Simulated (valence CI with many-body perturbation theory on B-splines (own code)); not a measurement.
# No19+: calculated level list

Computed by configuration interaction combined with many-body perturbation theory (CI+MBPT): five valence electrons over a frozen Dirac-Fock core [Xe] 4f14 5d10, a basis of 7 s, 7 p, 7 d, 7 f, 4 g, 2 h functions for each j, with the one-electron correlation potential Σ1 (screened to all orders), the two-electron term Σ2, the three-electron term Σ3, Breit, model QED; selected single and double excitations, second order for the rest, scaled by the run's own slope (own B-spline code, finite nucleus).

No measured levels were compared; by estimate terms of the open shell hold to a few per cent of their energy, and close levels can change places; configurations with another count of f electrons can be misplaced by thousands of cm⁻¹. Among the levels kept, up to 1200 cm⁻¹ of a level comes from second order outside the variational space, and about a tenth of that is noise between levels of different J, which matters for small intervals.

Levels 1 to 45 of 219, with energies above the lowest level, (5f5/2^3 6s^2) J=9/2. "Leading %" is the weight of the configuration and term that name the level; weights of strongly mixed levels are sums over their largest components and can fall short. In the jj column 3d3/2^4 stands for four electrons in 3d with j = 3/2. Lifetimes count E1, E2, E3, M1 and M2 decay at the calculated energies, and are blank where another channel may lead or the interval is too uncertain; long ones can be off by a factor of two.

```
No.  Configuration  Term     J  E (cm⁻¹)  Leading %      g  Lifetime     Second component                     Leading jj
  1        5f3.6s2   4I°   9/2       0.0         69  0.789               25 % 5f3.6s2 2H°            5f5/2^3 6s^2 (92 %)
  2        5f3.6s2   4F°   3/2     18138         40  0.771               37 % 5f3.6s2 2D°            5f5/2^3 6s^2 (90 %)
  3        5f3.6s2   4I°  11/2     24638         90  0.975   2.00 ms      8 % 5f3.6s2 2H°      5f5/2^2 5f7/2 6s^2 (96 %)
  4        5f3.6s2   4G°   5/2     30653         50  0.776    182 ms     24 % 5f3.6s2 2F°            5f5/2^3 6s^2 (84 %)
  5        5f3.6s2   2G°   9/2     36596         34  1.010   2.59 ms     23 % 5f3.6s2 2H°      5f5/2^2 5f7/2 6s^2 (90 %)
  6        5f3.6s2   4I°  13/2     39921         64  1.051   9.66 ms     30 % 5f3.6s2 2K°      5f5/2^2 5f7/2 6s^2 (71 %)
  7        5f3.6s2   4S°   3/2     41492         43  1.371   4.62 ms     27 % 5f3.6s2 4F°      5f5/2^2 5f7/2 6s^2 (94 %)
  8        5f3.6s2   4F°   5/2     42159         63  0.962   3.94 ms     19 % 5f3.6s2 4G°      5f5/2^2 5f7/2 6s^2 (94 %)
  9        5f3.6s2   2G°   7/2     44128         49  1.015   12.1 ms     30 % 5f3.6s2 4F°      5f5/2^2 5f7/2 6s^2 (95 %)
 10        5f3.6s2   2K°  15/2     50711         41  1.087   48.8 ms     36 % 5f3.6s2 4I°      5f5/2^2 5f7/2 6s^2 (72 %)
 11        5f3.6s2   4G°   7/2     51132         62  1.066   3.55 ms     25 % 5f3.6s2 4F°      5f5/2^2 5f7/2 6s^2 (89 %)
 12        5f3.6s2   2H°  11/2     57883         42  1.071   10.9 ms     31 % 5f3.6s2 2I°      5f5/2^2 5f7/2 6s^2 (80 %)
 13        5f3.6s2   4D°   3/2     58368         41  1.046   5.25 ms     31 % 5f3.6s2 2D°      5f5/2^2 5f7/2 6s^2 (83 %)
 14        5f3.6s2   4D°   1/2     58810         53  0.304   2.90 ms     45 % 5f3.6s2 2P°      5f5/2^2 5f7/2 6s^2 (95 %)
 15        5f3.6s2   4D°   5/2     58902         39  1.143   3.00 ms     35 % 5f3.6s2 2D°      5f5/2^2 5f7/2 6s^2 (89 %)
 16        5f3.6s2   4F°   9/2     61207         38  1.147   6.39 ms     24 % 5f3.6s2 2H°      5f5/2^2 5f7/2 6s^2 (52 %)
 17        5f3.6s2   2K°  13/2     61290         58  1.002   1.19 ms     35 % 5f3.6s2 4I°      5f5/2 5f7/2^2 6s^2 (74 %)
 18        5f3.6s2   4G°   9/2     69867         45  1.074   1.34 ms     35 % 5f3.6s2 2H°      5f5/2 5f7/2^2 6s^2 (84 %)
 19        5f3.6s2   2G°   7/2     71570         46  1.046   1.48 ms     40 % 5f3.6s2 4F°      5f5/2 5f7/2^2 6s^2 (94 %)
 20        5f3.6s2   2L°  15/2     71801         52  1.060   2.35 ms     45 % 5f3.6s2 4I°      5f5/2 5f7/2^2 6s^2 (53 %)
 21        5f3.6s2   2H°  11/2     74180         70  1.062   2.21 ms     17 % 5f3.6s2 2I°      5f5/2 5f7/2^2 6s^2 (76 %)
 22        5f3.6s2   2D°   3/2     74266         32  1.240   1.40 ms     30 % 5f3.6s2 4S°      5f5/2 5f7/2^2 6s^2 (87 %)
 23        5f3.6s2   2D°   5/2     80431         72  1.178   1.97 ms     16 % 5f3.6s2 4F°      5f5/2 5f7/2^2 6s^2 (92 %)
 24        5f3.6s2   2H°   9/2     82592         34  0.964   2.80 ms  22 % 5f2.6s2.6p 4I°      5f5/2 5f7/2^2 6s^2 (48 %)
 25        5f3.6s2   2P°   1/2     84564         52  0.356   2.42 ms     44 % 5f3.6s2 4D°      5f5/2 5f7/2^2 6s^2 (93 %)
 26        5f3.6s2   4G°  11/2     85077         48  1.128   2.53 ms     28 % 5f3.6s2 2I°      5f5/2 5f7/2^2 6s^2 (87 %)
 27        5f3.6s2   4D°   7/2     85391         79  1.355   3.56 ms     11 % 5f3.6s2 2F°      5f5/2 5f7/2^2 6s^2 (55 %)
 28     5f2.6s2.6p   4I°   9/2     86576         34  0.901   3.96 ms     23 % 5f3.6s2 2H°      5f5/2^2 6s^2 6p1/2 (61 %)
 29        5f3.6s2   2I°  13/2     88832         86  1.060   3.34 ms     11 % 5f3.6s2 2K°      5f5/2 5f7/2^2 6s^2 (95 %)
 30        5f3.6s2   2D°   3/2     90014         39  1.021   1.14 ms     35 % 5f3.6s2 4D°      5f5/2 5f7/2^2 6s^2 (85 %)
 31        5f3.6s2   2L°  17/2     92591         99  1.057   3.85 ms                           5f5/2 5f7/2^2 6s^2 (99 %)
 32        5f3.6s2   2F°   5/2     94354         36  0.959    994 μs     26 % 5f3.6s2 4D°      5f5/2 5f7/2^2 6s^2 (74 %)
 33     5f2.6s2.6p   2G°   7/2     98959         36  0.870   4.89 ms  33 % 5f2.6s2.6p 4H°      5f5/2^2 6s^2 6p1/2 (86 %)
 34        5f3.6s2   2K°  15/2     99835         56  1.056   1.01 ms     26 % 5f3.6s2 2L°            5f7/2^3 6s^2 (75 %)
 35        5f3.6s2   2G°   9/2    100550         59  1.125   1.20 ms     17 % 5f3.6s2 4F°            5f7/2^3 6s^2 (71 %)
 36     5f2.6s2.6p   4G°   5/2    101230         45  0.793   1.97 ms  24 % 5f2.6s2.6p 2F°      5f5/2^2 6s^2 6p1/2 (71 %)
 37        5f3.6s2   2F°   7/2    110020         52  1.047   2.25 ms     36 % 5f3.6s2 2G°      5f5/2^2 5f7/2 6s^2 (46 %)
 38     5f2.6s2.6p   4F°   3/2    110900         28  0.817   2.68 ms  26 % 5f2.6s2.6p 2D°      5f5/2^2 6s^2 6p1/2 (69 %)
 39        5f3.6s2   2D°   3/2    113100         41  1.020    950 μs     27 % 5f3.6s2 2P°            5f7/2^3 6s^2 (73 %)
 40        5f3.6s2   2H°  11/2    113270         53  1.099    937 μs     24 % 5f3.6s2 4G°            5f7/2^3 6s^2 (84 %)
 41        5f3.6s2   2F°   7/2    114000         41  1.031   1.91 ms     34 % 5f3.6s2 2G°      5f5/2 5f7/2^2 6s^2 (71 %)
 42        5f3.6s2   2G°   9/2    114130         68  1.072   1.71 ms     21 % 5f3.6s2 2H°      5f5/2 5f7/2^2 6s^2 (66 %)
 43        5f3.6s2   2D°   5/2    119460         47  1.128    982 μs     18 % 5f3.6s2 2F°            5f7/2^3 6s^2 (60 %)
 44     5f2.6s2.6p   4I°  11/2    121070         51  0.999    875 μs  17 % 5f2.6s2.6p 2I°  5f5/2 5f7/2 6s^2 6p1/2 (97 %)
 45     5f2.6s2.6p   4H°   9/2    121410         26  1.037   2.48 ms  26 % 5f2.6s2.6p 2G°  5f5/2 5f7/2 6s^2 6p1/2 (96 %)
```

Where two levels of one J and parity lie close, their mixing, g and order are uncertain.

The ionisation energy to 5f2.6s2 3H_4 of the next ion comes out as 403.89 eV (NIST: 422 ± 21 eV (theoretical)). All 219 levels together are meant to be complete up to 296200 cm⁻¹.

Cost: the calculation behind this needed 29 min (wall time) on one thread of Intel Xeon at 2.3 GHz. The host was shared with other jobs.
